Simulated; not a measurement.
Basis sets compared for (ClGaNMe)3 ring (C₃H₉Cl₃Ga₃N₃). Total charge 0; singlet. Geometry PBE-D4/def2-SVP. The program on 2 threads of AMD EPYC 7R13 on a shared host and a share (18 GiB) of an NVIDIA H100 80GB HBM3; times are rough, and most runs start from earlier orbitals.

Cartesian coordinates in Å:
```
Ga 1.052 0.169 -1.486
Cl 2.209 0.303 -3.310
N -0.204 1.465 -1.120
C -0.364 2.628 -2.004
Ga -1.266 1.266 0.372
Cl -2.862 2.684 0.732
N -1.058 -0.164 1.515
C -1.894 -0.292 2.717
Ga 0.211 -1.436 1.111
Cl 0.375 -3.199 2.356
N 1.291 -1.279 -0.373
C 2.316 -2.291 -0.666
H 0.249 3.495 -1.672
H -0.054 2.388 -3.043
H -1.420 2.968 -2.038
H -2.909 0.126 2.550
H -2.013 -1.356 3.012
H -1.459 0.243 3.590
H 2.484 -2.389 -1.759
H 2.019 -3.288 -0.280
H 3.298 -2.041 -0.205
```

The 6-31G sets use Cartesian d functions. Single mean-field runs in def2-TZVP are fitted with def2-universal-jkfit.

Binding counts from free atoms (Ga doublet, Cl doublet, N quartet, C triplet, H doublet) in the same basis, without a counterpoise term.

```json
{"level": "HF/STO-3G", "functions": "120", "energy (Eh)": "-7345.5084", "HOMO (eV)": "-7.84", "LUMO (eV)": "4.99", "binding per atom (eV)": "–", "wall time": "6.5 s"}
{"level": "HF/6-31G", "functions": "198", "energy (Eh)": "-7429.5711", "HOMO (eV)": "-10.52", "LUMO (eV)": "1.19", "binding per atom (eV)": "2.44", "wall time": "5.5 s"}
{"level": "PBE-D4/def2-SVP", "functions": "279", "energy (Eh)": "-7436.2905", "HOMO (eV)": "-5.78", "LUMO (eV)": "-2.25", "binding per atom (eV)": "3.83", "wall time": "7.5 s"}
{"level": "PBE0-D4/def2-SVP", "functions": "279", "energy (Eh)": "-7436.5533", "HOMO (eV)": "-7.09", "LUMO (eV)": "-1.37", "binding per atom (eV)": "3.76", "wall time": "5.5 s"}
```

Problem. Estimate the rows for PBE-D4/def2-TZVP (with forces), PBE0-D4/def2-TZVP.

Solution. 
```csv
level,functions,energy (Eh),HOMO (eV),LUMO (eV),binding per atom (eV),wall time
PBE-D4/def2-TZVP (with forces),495,-7437.8255,-5.94,-2.46,3.79,11 s
PBE0-D4/def2-TZVP,495,-7438.0748,-7.21,-1.56,3.72,12 s
```
